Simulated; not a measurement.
All-electron atom: Po in [Xe] 4f14 5d9.5 6s0.5 6p6 (fractional occupations, a model configuration).

All-electron calculation, scalar-relativistic Kohn-Sham, PBE, spin-polarised, spherical densities, finite nucleus; open shells are filled with parallel spins first (spin-orbit coupling, left out, can overturn this in heavy ions); Fermi nuclear charge, rms radius 5.5628 fm. Program: a radial shooting solver on a logarithmic mesh with Libxc functionals.

Energy parts (hartree):
| part | energy |
|---|---|
| total | -22184.2641 |
| kinetic | 25232.8822 |
| electron-nucleus | -55486.6324 |
| Hartree | 8471.9064 |
| exchange-correlation | -402.4202 |

Orbitals (lengths in bohr, moments of r in powers of bohr; r(max) is where P^2 peaks):
orbital	occ.	eigenvalue (hartree)	r(max)
1s up	1	-3425.637	0.009481
1s down	1	-3425.636	0.009481
2s up	1	-618.5049	0.05526
2s down	1	-618.5022	0.05526
2p up	3	-527.8477	0.04622
2p down	3	-527.8454	0.04622
3s up	1	-150.2781	0.1559
3s down	1	-150.2767	0.1559
3p up	3	-124.4537	0.1565
3p down	3	-124.4522	0.1565
3d up	5	-98.85823	0.1275
3d down	5	-98.85610	0.1275
4s up	1	-35.11047	0.3496
4s down	1	-35.10758	0.3496
4p up	3	-26.64623	0.3697
4p down	3	-26.64342	0.3697
4d up	5	-17.07770	0.3748
4d down	5	-17.07444	0.3748
4f up	7	-6.57424	0.3346
4f down	7	-6.57037	0.3346
5s up	1	-6.51674	0.7530
5s down	1	-6.50269	0.7528
5p up	3	-4.10102	0.8388
5p down	3	-4.08438	0.8384
5d up	5	-1.39744	0.9927
5d down	4.5	-1.37715	0.9918
6s up	0.5	-0.71652	1.755
6s down	0	-0.69694	1.758
6p up	3	-0.26462	2.207
6p down	3	-0.25273	2.228

The highest occupied level is 6p down at -6.877 eV. The configuration is held as typed, so some empty levels lie below it. The electron density at the nucleus is 3.487e+06 e/bohr^3 (large components only). Spin moment in Bohr magnetons: 1. The density falls to 0.001 e/bohr^3 at r = 4.76 bohr. Summed over all electrons, <r^2> = 79.49 bohr^2, which gives a Langevin (diamagnetic) susceptibility term of -63 x 10^-6 cm^3/mol. The spin density at the nucleus is 209.6 e/bohr^3 (1s 0.5, 2s -0.6, 3s 0.1, 4s 0.8, 5s -4.2, 6s 212.9).

Run time: the calculation behind this took 0.34 s of wall time on one thread (processor not recorded).
